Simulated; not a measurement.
Ts I, configuration [Rn] 5f14 6d10 7s2 7p5 (a chosen configuration; the ground configuration is not known). All-electron calculation, scalar-relativistic Kohn-Sham, revPBE, spin-polarised, spherical densities, finite nucleus; open shells are filled with parallel spins first (spin-orbit coupling, left out, can overturn this in heavy ions); Fermi nuclear charge, rms radius 6.13 fm (estimated from 0.836 A^(1/3) + 0.57 fm). Program: a radial shooting solver on a logarithmic mesh with Libxc functionals.

Normalised radial functions P(r) = r R(r), r in bohr:

r           6d up    7s up
0.001114   0.0001   0.0808
0.0018     0.0002   0.0914
0.002885   0.0007   0.0930
0.004662   0.0022   0.0753
0.007475   0.0072   0.0276
0.01208    0.0223  -0.0522
0.01937    0.0623  -0.1227
0.0313     0.1491  -0.0889
0.05018    0.2585   0.0916
0.08109    0.2221   0.1574
0.13      -0.1467  -0.1520
0.2101    -0.3416  -0.1035
0.3368     0.3008   0.3278
0.5443     0.3568  -0.2855
0.8727    -0.7184  -0.2100
1.41      -0.9273   0.7857
2.261     -0.3563   0.6723
3.654     -0.0476   0.1597
5.858     -0.0017   0.0100
9.467     0.0000   0.0001

6d up: eigenvalue -31.179 eV, 3 radial nodes at r = 0.112, 0.281, 0.645 bohr, <r> = 1.35 bohr, 90 % of the charge inside 1.97 bohr. 7s up: eigenvalue -24.683 eV, 6 radial nodes at r = 0.00898, 0.0406, 0.107, 0.230, 0.462, 0.961 bohr, <r> = 1.87 bohr, 90 % of the charge inside 2.68 bohr.

Cost: the run behind this took 0.49 s of wall time on one thread (processor not recorded).
